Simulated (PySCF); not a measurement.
**How methods differ on the ionisation energy of Pu⁹¹⁺**

Pu⁹¹⁺ [He] 2s1 (2S) → Pu⁹²⁺ 1s2 (1S), as a difference of total energies. Calculation: PySCF 2.14, in an even-tempered Gaussian basis (17 s from 84 bohr⁻², ratio 2.2; 8 p from 130 bohr⁻², ratio 2.4; 5 d from 380 bohr⁻², ratio 2.4; 5 f from 570 bohr⁻², ratio 2.4; 4 g from 860 bohr⁻², ratio 2.4); no relativity, point nucleus. Correlated levels: nothing frozen; virtual orbitals above 40 to 60 times the deepest correlated orbital energy dropped. The calculations carry no spin-orbit coupling.

| method | ionisation energy (eV) | difference from reference (eV) |
| --- | --- | --- |
| UHF | 29044.0 | -5581.8 |
| LDA | 29030.9 | -5594.9 |
| PBE | 29051.7 | -5574.1 |
| PBE0 | 29049.8 | -5576.0 |
| r2SCAN | 29038.4 | -5587.4 |
| BP86 | 29051.4 | -5574.4 |
| M06-2X | 29052.6 | -5573.2 |
| MP2 (all electrons) | 29044.2 | -5581.6 |
| SCS-MP2 (all electrons) | 29044.1 | -5581.7 |

Reference: 34625.8 ± 0.7 eV (theoretical estimate listed by NIST; NIST Atomic Spectra Database, ionization energies).

The gap to the reference is mostly relativistic.
